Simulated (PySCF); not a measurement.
PySCF input (MN15/def2-TZVPD):

```python
from pyscf import gto, scf, dft

mol = gto.M(
    atom='''
    Ga   -0.00000000   -0.00000000   -1.81337577
    O     0.00000000    0.00000000    0.00000000
    Ga    0.00000000    0.00000000    1.81337577
    ''',
    basis='def2-tzvpd',
    charge=0,
    spin=0,
    verbose=4,
)

mf = dft.RKS(mol, xc='mn15').density_fit(auxbasis='def2-universal-jkfit')
mf.grids.level = 4
mf.conv_tol = 1e-9
mf.max_cycle = 100
mf.max_memory = 1500
mf.kernel()
if not mf.converged:
    mf = mf.newton()
    mf.kernel(mf.make_rdm1())
mf.analyze()
```

Output:

```
PySCF version 2.14.0

[INPUT] verbose = 4
[INPUT] num. atoms = 3
[INPUT] num. electrons = 70
[INPUT] charge = 0
[INPUT] spin (= nelec alpha-beta = 2S) = 0
[INPUT] symmetry False subgroup None
[INPUT] Mole.unit = angstrom
[INPUT] Symbol           X                Y                Z      unit          X                Y                Z       unit  Magmom
[INPUT]  1 Ga     0.000000000000   0.000000000000  -1.813375770000 AA    0.000000000000   0.000000000000  -3.426783566222 Bohr   0.0
[INPUT]  2 O      0.000000000000   0.000000000000   0.000000000000 AA    0.000000000000   0.000000000000   0.000000000000 Bohr   0.0
[INPUT]  3 Ga     0.000000000000   0.000000000000   1.813375770000 AA    0.000000000000   0.000000000000   3.426783566222 Bohr   0.0

nuclear repulsion = 284.961095770779
number of shells = 50
number of NR pGTOs = 267
number of NR cGTOs = 148
basis = def2-tzvpd
ecp = {}

******** <class 'pyscf.df.df_jk.DFRKS'> ********
method = DFRKS
initial guess = minao
damping factor = 0
level_shift factor = 0
DIIS = <class 'pyscf.scf.diis.CDIIS'>
diis_start_cycle = 1
diis_space = 8
diis_damp = 0
SCF conv_tol = 1e-09
SCF conv_tol_grad = None
SCF max_cycles = 100
direct_scf = False
XC library pyscf.dft.libxc version 7.1.2
    S. Lehtola, C. Steigemann, M. J. T. Oliveira, and M. A. L. Marques,  SoftwareX 7, 1–5 (2018)
XC functionals = mn15
    H. S. Yu, X. He, S. L. Li, and D. G. Truhlar,  Chem. Sci. 7, 5032–5051 (2016)
    H. S. Yu, X. He, S. L. Li, and D. G. Truhlar,  Chem. Sci. 7, 5032–5051 (2016)
radial grids:
    Treutler-Ahlrichs [JCP 102, 346 (1995); DOI:10.1063/1.469408] (M4) radial grids

becke partition: Becke, JCP 88, 2547 (1988); DOI:10.1063/1.454033
pruning grids: <function nwchem_prune>
grids dens level: 4
symmetrized grids: False
atomic radii adjust function: <function treutler_atomic_radii_adjust>
small_rho_cutoff = 0
Set gradient conv threshold to 3.16228e-05
Initial guess from minao.
tot grids = 89016
******** <class 'pyscf.df.df.DF'> ********
auxbasis = def2-universal-jkfit
init E= -3924.41561035803
  HOMO = -0.249402687397243  LUMO = -0.0423376473288175  gap/eV = 5.63453
cycle= 1 E= -3925.25316334958  delta_E= -0.838  |g|= 1.63  |ddm|=  1.9
  HOMO = -0.116929357297728  LUMO = -0.0305350722639865  gap/eV = 2.35091
cycle= 2 E= -3923.21422569748  delta_E= 2.04  |g|= 3.37  |ddm|= 2.53
  HOMO = -0.286434170495468  LUMO = -0.046698070814533  gap/eV = 6.52355
cycle= 3 E= -3925.4789476199  delta_E= -2.26  |g|= 0.764  |ddm|= 1.96
[...]
cycle= 10 E= -3925.58061429296  delta_E= -7.04e-10  |g|= 1.87e-06  |ddm|= 0.000342
  HOMO = -0.258510032720508  LUMO = -0.0306018370026697  gap/eV = 6.20170
Extra cycle  E= -3925.58061429295  delta_E= 3.64e-12  |g|= 3.83e-06  |ddm|= 2.69e-05
converged SCF energy = -3925.58061429295
**** SCF Summaries ****
Total Energy =                       -3925.580614292952305
Nuclear Repulsion Energy =             284.961095770778968
One-electron Energy =                -6039.892666362487944
Two-electron Energy =                 1829.350956298756273
Two-electron Coulomb Energy =         1988.430020479069981
DFT Exchange-Correlation Energy =     -159.079064180313679
HOMO-LUMO gap [eV] =                     6.201697890799818
**** MO energy ****
MO #1   energy= -370.092656649732  occ= 2
MO #2   energy= -370.092651658191  occ= 2
MO #3   energy= -44.9029986525692  occ= 2
MO #4   energy= -44.9029349380742  occ= 2
MO #5   energy= -40.3672604562609  occ= 2
MO #6   energy= -40.3672604562608  occ= 2
MO #7   energy= -40.3672448503968  occ= 2
MO #8   energy= -40.3672448503967  occ= 2
MO #9   energy= -40.3635628445346  occ= 2
MO #10  energy= -40.3635537011375  occ= 2
MO #11  energy= -18.7857641552102  occ= 2
MO #12  energy= -5.23410064909457  occ= 2
MO #13  energy= -5.23409766902555  occ= 2
MO #14  energy= -3.72791149963903  occ= 2
MO #15  energy= -3.72791149963902  occ= 2
MO #16  energy= -3.72780804370016  occ= 2
MO #17  energy= -3.72780804370015  occ= 2
MO #18  energy= -3.71840012177534  occ= 2
MO #19  energy= -3.71837160817843  occ= 2
MO #20  energy= -0.972637911115257 occ= 2
MO #21  energy= -0.890334722352739 occ= 2
MO #22  energy= -0.890334592707047 occ= 2
MO #23  energy= -0.890286910750997 occ= 2
MO #24  energy= -0.890286781058136 occ= 2
MO #25  energy= -0.889018734017207 occ= 2
MO #26  energy= -0.884782674070038 occ= 2
MO #27  energy= -0.884782674070021 occ= 2
MO #28  energy= -0.883700642902618 occ= 2
MO #29  energy= -0.883700642902572 occ= 2
MO #30  energy= -0.851170994911686 occ= 2
MO #31  energy= -0.486921537678683 occ= 2
MO #32  energy= -0.351261970287522 occ= 2
MO #33  energy= -0.351261970287508 occ= 2
MO #34  energy= -0.317182125559497 occ= 2
MO #35  energy= -0.258510032720508 occ= 2
MO #36  energy= -0.0306018370026697 occ= 0
MO #37  energy= -0.0306018370026429 occ= 0
MO #38  energy= -0.0104711143677222 occ= 0
MO #39  energy= -0.010471114367651 occ= 0
MO #40  energy= 0.0365105419719209 occ= 0
MO #41  energy= 0.0627753701495148 occ= 0
MO #42  energy= 0.0630567554584169 occ= 0
MO #43  energy= 0.10641689450201   occ= 0
MO #44  energy= 0.106459589077223  occ= 0
MO #45  energy= 0.106459589785907  occ= 0
MO #46  energy= 0.133745917445206  occ= 0
MO #47  energy= 0.133745917445237  occ= 0
MO #48  energy= 0.136569328361979  occ= 0
MO #49  energy= 0.13656932836199   occ= 0
MO #50  energy= 0.141477241772477  occ= 0
MO #51  energy= 0.141477246687498  occ= 0
MO #52  energy= 0.153789588719971  occ= 0
MO #53  energy= 0.176858988697374  occ= 0
MO #54  energy= 0.176858988697437  occ= 0
MO #55  energy= 0.204927599234553  occ= 0
MO #56  energy= 0.237000436443963  occ= 0
MO #57  energy= 0.268577369752455  occ= 0
MO #58  energy= 0.293513116584309  occ= 0
MO #59  energy= 0.312972142537795  occ= 0
MO #60  energy= 0.31297217240393   occ= 0
MO #61  energy= 0.323458397031712  occ= 0
MO #62  energy= 0.323458397031776  occ= 0
MO #63  energy= 0.343701515181054  occ= 0
MO #64  energy= 0.343701547351166  occ= 0
MO #65  energy= 0.36645264552185   occ= 0
MO #66  energy= 0.366452645521922  occ= 0
MO #67  energy= 0.377592986554271  occ= 0
MO #68  energy= 0.377592986554327  occ= 0
MO #69  energy= 0.410664903051507  occ= 0
MO #70  energy= 0.451771245642823  occ= 0
MO #71  energy= 0.467478879475423  occ= 0
MO #72  energy= 0.467478879475621  occ= 0
MO #73  energy= 0.478790088340934  occ= 0
MO #74  energy= 0.478790115339336  occ= 0
MO #75  energy= 0.535249564665627  occ= 0
MO #76  energy= 0.633957633999827  occ= 0
MO #77  energy= 0.65108022481731   occ= 0
MO #78  energy= 0.733824520067995  occ= 0
MO #79  energy= 0.733824520068048  occ= 0
MO #80  energy= 0.753658311707083  occ= 0
MO #81  energy= 0.753658311707178  occ= 0
MO #82  energy= 0.77881822480964   occ= 0
MO #83  energy= 0.949685221920251  occ= 0
MO #84  energy= 0.94968549077704   occ= 0
MO #85  energy= 0.960885001656064  occ= 0
MO #86  energy= 0.960885424030525  occ= 0
MO #87  energy= 0.969603437993803  occ= 0
MO #88  energy= 0.969603437993808  occ= 0
MO #89  energy= 0.972684536832526  occ= 0
MO #90  energy= 0.972684536832539  occ= 0
MO #91  energy= 0.973210217176156  occ= 0
MO #92  energy= 0.973210217176218  occ= 0
MO #93  energy= 0.995293951073316  occ= 0
MO #94  energy= 0.995293991725711  occ= 0
MO #95  energy= 1.0256445714221    occ= 0
MO #96  energy= 1.02869572138614   occ= 0
MO #97  energy= 1.08548767925861   occ= 0
MO #98  energy= 1.08548767925864   occ= 0
MO #99  energy= 1.1272387271563    occ= 0
MO #100 energy= 1.12723872715632   occ= 0
MO #101 energy= 1.12800458525848   occ= 0
MO #102 energy= 1.18428741800424   occ= 0
MO #103 energy= 1.18428753643249   occ= 0
MO #104 energy= 1.22356771136651   occ= 0
MO #105 energy= 1.33895600766734   occ= 0
MO #106 energy= 1.33895600766736   occ= 0
MO #107 energy= 1.42903866007739   occ= 0
[...]
```
